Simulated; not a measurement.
Results of a calculation; reference values are marked as such.
Species: Ra13+. Configuration: [Xe] 4f14 5d7. Code: a radial shooting solver on a logarithmic mesh with Libxc functionals. Model: Dirac Kohn-Sham, relativistic LDA (MacDonald-Vosko exchange, VWN5 correlation), spin-unpolarised, spherical densities, finite nucleus; open shells fill j = l - 1/2 first; Fermi nuclear charge, rms radius 5.7211 fm.

Spin-orbit splittings of the eigenvalues, e(l+1/2) - e(l-1/2), with zeta = 2 splitting/(2l+1) and mean radii in bohr:

shell,occ.,splitting (eV),zeta (eV),<r> j=l-1/2,<r> j=l+1/2
2p,6,3029,2019,0.04944,0.05907
3p,6,690.6,460.4,0.1485,0.1659
3d,10,144.2,57.69,0.1433,0.1486
4p,6,176.6,117.8,0.3436,0.3790
4d,10,33.09,13.23,0.3775,0.3884
4f,14,8.312,2.375,0.3827,0.3882
5p,6,41.66,27.77,0.7512,0.8219
5d,7,6.666,2.666,0.9079,0.9297

The calculation behind this took 0.21 s (wall time) on one thread (processor not recorded).
